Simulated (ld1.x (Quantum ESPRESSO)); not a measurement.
## What the settings do to the PAW potential of plutonium

Base potential:

* Element: Pu (Z = 94)
* Generator: ld1.x (Quantum ESPRESSO) 7.5
* Type: PAW
* Functional: PBE
* Relativity: scalar-relativistic
* Frozen core: [Xe] 4f14 5d10
* Valence charge: 16
* Reference configuration: 5f6 6s2 6p6 6d0 7s1 7p1
* Partial waves: 6s (bound): rcut 1.80, rcutus 1.95 bohr; 7s (bound): rcut 1.80, rcutus 1.95 bohr; 6p (bound): rcut 2.80, rcutus 3.20 bohr; 7p (bound): rcut 2.80, rcutus 3.20 bohr; 6d (bound, empty): rcut 2.65, rcutus 3.10 bohr; 6d channel at 3.7 Ry: rcut 2.65, rcutus 3.10 bohr; 5f (bound): rcut 1.30, rcutus 1.40 bohr; 5f channel at 1.9 Ry: rcut 1.30, rcutus 1.40 bohr
* Local potential: all-electron potential smoothed inside 2.25 bohr (lloc = -1)
* Core correction: Bessel-smoothed model core inside 0.85 bohr
* Augmentation charge: PSQ, radius 0.95 bohr

All-electron outer shells of the reference configuration (PBE, scalar-relativistic, ld1.x):

```json
{"shell": "5p", "level (eV)": "-224.48", "outermost node (bohr)": "0.39", "outermost maximum (bohr)": "0.67"}
{"shell": "5d", "level (eV)": "-107.46", "outermost node (bohr)": "0.41", "outermost maximum (bohr)": "0.76"}
{"shell": "6s", "level (eV)": "-50.58", "outermost node (bohr)": "0.75", "outermost maximum (bohr)": "1.29"}
{"shell": "6p", "level (eV)": "-23.94", "outermost node (bohr)": "0.85", "outermost maximum (bohr)": "1.56"}
{"shell": "7s", "level (eV)": "-4.79", "outermost node (bohr)": "1.69", "outermost maximum (bohr)": "3.43"}
{"shell": "5f", "level (eV)": "-3.48", "outermost node (bohr)": "0.42", "outermost maximum (bohr)": "0.99"}
{"shell": "6d", "level (eV)": "-2.45", "outermost node (bohr)": "1.03", "outermost maximum (bohr)": "2.42"}
{"shell": "7p", "level (eV)": "-1.67", "outermost node (bohr)": "2.17", "outermost maximum (bohr)": "5.05"}
```

Cutoffs, loose and tight: the cutoffs (Ry, on a coarse ladder) from which the occupation-weighted sum of valence levels, in a spherical-Bessel basis at the reference potential, stays within 10 and 1 mRy of its value at 400 Ry. They do not see the model core or the augmentation charge, which bear on the density cutoff. Test errors are all-electron minus pseudo excitation energies from the reference, over the configurations 5f6 6s2 6p6 6d0 7s2 7p0; 5f6 6s2 6p6 6d0 7s1 7p0; 5f6 6s2 6p6 6d0 7s0 7p0; 5f6 6s2 6p6 6d1 7s1 7p0; 5f6 6s2 6p6 6d1 7s0 7p0; 5f4 6s2 6p6 6d0 7s0 7p0; 5f6 6s2 6p6 6d0 7s0 7p2. A dash means not determined; rows that change the core or the reference have their own tests. The largest error is taken over the tests solved by every variant that gives reliable tests at all: 5f6 6s2 6p6 6d0 7s0 7p0; 5f6 6s2 6p6 6d0 7s1 7p0; 5f6 6s2 6p6 6d0 7s2 7p0; 5f6 6s2 6p6 6d1 7s0 7p0; 5f6 6s2 6p6 6d1 7s1 7p0.

A true bound ghost makes a file unfit for plane-wave use even where its test errors are small: the radial tests pick states by their node count and pass the ghost by.

Cutoffs are not given where the Bessel-basis levels miss the radial ones by over 6 mRy, ghosts where they miss by over 20 mRy; a channel whose overlap is not positive is not tested.

A file whose overlap is not positive is unfit for use, and its test errors describe a broken file.

```csv
change,outcome,"cutoff, loose","cutoff, tight",bound ghosts,largest test error (meV)
base,"generated, overlap not positive",–,–,not determined (overlap not positive),-12
"waves 6d (bound): rcut 2.65, rcutus 3.58 bohr; 6d channel at 3.7 Ry: rcut 2.65, rcutus 3.58 bohr","generated, overlap not positive",–,–,not determined (overlap not positive),-12
"core [Rn], valence charge 8; reference 5f5 6d1 7s2 7p0; waves now 7s (bound): rcut 3.15, rcutus 3.45 bohr; 7s channel at 0.55 Ry: rcut 3.15, rcutus 3.45 bohr; 7p (bound): rcut 3.00, rcutus 4.15 bohr; 7p channel at 0.25 Ry: rcut 3.00, rcutus 4.15 bohr; 6d (bound): rcut 2.60, rcutus 3.20 bohr; 6d channel at 3.7 Ry: rcut 2.60, rcutus 3.20 bohr; 5f (bound): rcut 0.90, rcutus 1.10 bohr; 5f channel at 1.9 Ry: rcut 0.90, rcutus 1.10 bohr; local potential all-electron potential smoothed inside 2.65 bohr (lloc = -1); core correction a·sin(br)/r model core, default radius (ld1.x builds one for every PAW set, though the input has nlcc=.false.); augmentation PSQ, radius 0.75 bohr",failed: new_paw_hamiltonian: negative rho,–,–,–,–
"waves 6p (bound): rcut 2.80, rcutus 4.94 bohr; 7p (bound): rcut 2.80, rcutus 4.94 bohr",failed: new_paw_hamiltonian: negative rho,–,–,–,–
"waves 5f (bound): rcut 0.94, rcutus 1.00 bohr; 5f channel at 1.9 Ry: rcut 0.94, rcutus 1.00 bohr","generated, overlap not positive",–,–,not determined (overlap not positive),-12
"augmentation GAUSS, radius 1.10 bohr","generated, overlap not positive",–,–,not determined (overlap not positive),test run stopped at test 1 of 7 (negative rho)
"wave 5f channel at 1.9 Ry: rcut 1.30, rcutus 1.40 bohr becomes 5f channel at 1.03 Ry: rcut 1.30, rcutus 1.40 bohr","generated, overlap not positive",–,–,not determined (overlap not positive),-12
"all radii but the core radius scaled by about 1.40 (s 2.74, p 4.48, d 4.34, f 1.96 bohr, rcut 2.52/3.92/3.72/1.82); local potential all-electron potential smoothed inside 3.16 bohr (lloc = -1); augmentation PSQ, radius 1.34 bohr",failed: new_paw_hamiltonian: negative rho,–,–,–,–
functional revPBE,"generated, overlap not positive",–,–,not determined (overlap not positive),-11
```

Question: What comes out with this change to the base: local potential all-electron potential smoothed inside 1.20 bohr (lloc = -1)?

Answer: outcome: generated, overlap not positive; bound ghosts: s (p not tested, overlap not positive); largest test error (meV): -13. A file whose overlap is not positive is unfit for use, and its test errors describe a broken file.

Question: What comes out with this change to the base: local potential all-electron potential smoothed inside 2.60 bohr (lloc = -2)?

Answer: outcome: generated; cutoff, loose: 80 Ry; cutoff, tight: 140 Ry; bound ghosts: none; largest test error (meV): -11.

Timing: 11 timed runs behind this (3 unconverged or failed) lasted 0.91 to 6.5 s of wall time each (median 4.6 s), on one thread (processor not recorded).
